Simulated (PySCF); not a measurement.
C4H7FO, SMILES COC1(F)CC1. Atoms are numbered in the order given.

```xyz
13

C      1.9081     0.6790     0.0235
O      1.0500    -0.4503     0.0703
C     -0.2669    -0.1646    -0.1225
F     -0.5292     0.2512    -1.4056
C     -1.1030     0.4505     0.9516
C     -1.2831    -1.0168     0.5329
H      1.6394     1.4193     0.7990
H      2.9280     0.3163     0.2078
H      1.8688     1.1691    -0.9632
H     -1.8778     1.1599     0.6501
H     -0.6301     0.6480     1.9173
H     -0.9231    -1.7919     1.2136
H     -2.1722    -1.2676    -0.0505
```

The structure is a stationary point at B3LYP-D3(BJ)/def2-SVP. The values are those of a single conformer.

Two levels are set side by side: PBE/pcSseg-1 (PySCF) and PBE0/pcSseg-1 (PySCF). GIAO shifts against CFCl3 (¹⁹F), H2O (¹⁷O), TMS (¹H), TMS (¹³C) at the same level; non-relativistic, no solvent, atoms listed together averaged. Differences are taken from unrounded values.

```json
[
 {"quantity": "δ(¹³C) of C1 (ppm)", "PBE0": "57.1"},
 {"quantity": "δ(¹⁷O) of O2 (ppm)", "PBE0": "71.5"},
 {"quantity": "δ(¹³C) of C3 (ppm)", "PBE0": "106.7"},
 {"quantity": "δ(¹⁹F) of F4 (ppm)", "PBE0": "-176.0"}
]
```

Problem. What does PBE give, and how far is it from PBE0? (An estimate is asked for; the answer gives what the named calculation found.)

Solution. 
```tsv
quantity	PBE	PBE minus PBE0
δ(¹³C) of C1 (ppm)	58.5	1.3
δ(¹⁷O) of O2 (ppm)	87.0	15.6
δ(¹³C) of C3 (ppm)	111.3	4.5
δ(¹⁹F) of F4 (ppm)	-192.9	-16.9
```

Rough cost on one machine, each run with all the roots and properties that it gave: PBE0 against PBE within a factor of 2.
